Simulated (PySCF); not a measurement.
Spectrum to structure. Computed with PySCF 2.14.0, density-fitted response routines, TDDFT B3LYP/def2-SVPD, vertical, gas phase, core orbitals frozen in the response. Geometries: PBE0-D3(BJ)/def2-SVP, one conformer each. Relativistic effects are left out although some hold elements past zinc.

| state | E (eV) | f | main configurations (H = HOMO, L = LUMO) |
| --- | --- | --- | --- |
| S1 | 6.00 | 0.0016 | H→L (97%) |
| S2 | 6.07 | 0.0014 | H-1→L (97%) |
| S3 | 7.04 | 0.031 | H→L+1 (93%) |
| S4 | 7.12 | 0.027 | H-1→L+1 (92%) |
| S5 | 7.49 | 0.0088 | H→L+2 (89%) |
| S6 | 7.58 | 0.020 | H-1→L+2 (88%) |

Question: Which structure fits? All have the formula C6H9Br.
A. `BrC1=CCCCC1`
B. `Br[C@@H]1C[C@H]2C[C@@H]1C2`
C. `C[C@@H]1C=C[C@]1(C)Br`
D. `C=C1CCC[C@@H]1Br`
E. `C=C1[C@@H](Br)[C@@H]1CC`

Answer: B. Its S1, at 6.00 eV, is the highest among the candidates; the nearest of the others has S1 at 5.47 eV. S1 is HOMO→LUMO (97%). Löwdin shares by element: HOMO bromine 77%, carbon 14% or more; LUMO bromine 54%, carbon 24% or more (atoms not listed hold the other 21%). At the same level the other candidates give, for their lowest levels:
- `C=C1[C@@H](Br)[C@@H]1CC`: 4.99 eV (f 0.012); 5.29 eV (f 0.006); 6.13 eV (f 0.207); 6.31 eV (f 0.020); 6.53 eV (f 0.021); HOMO -7.22, LUMO -1.20 eV
- `BrC1=CCCCC1`: 5.29 eV (f 0.000); 5.96 eV (f 0.155); 6.31 eV (f 0.065); 6.46 eV (f 0.002); 6.47 eV (f 0.002); HOMO -6.60, LUMO -0.22 eV
- `C[C@@H]1C=C[C@]1(C)Br`: 5.47 eV (f 0.027); 5.58 eV (f 0.000); 6.15 eV (f 0.063); 6.47 eV (f 0.051); 6.56 eV (f 0.008); HOMO -7.17, LUMO -0.83 eV
- `C=C1CCC[C@@H]1Br`: 5.09 eV (f 0.052); 5.27 eV (f 0.001); 5.75 eV (f 0.133); 6.40 eV (f 0.043); 6.75 eV (f 0.011); HOMO -7.00, LUMO -1.21 eV

Timing: 5 timed runs behind this (TDDFT B3LYP/def2-SVPD; inputs of 16 atoms) took 52 s to 2 min of wall time each (median 71 s), on one thread of Arm Neoverse V2 or Intel Xeon Platinum 8259CL (where recorded). Some hosts were shared with other jobs.
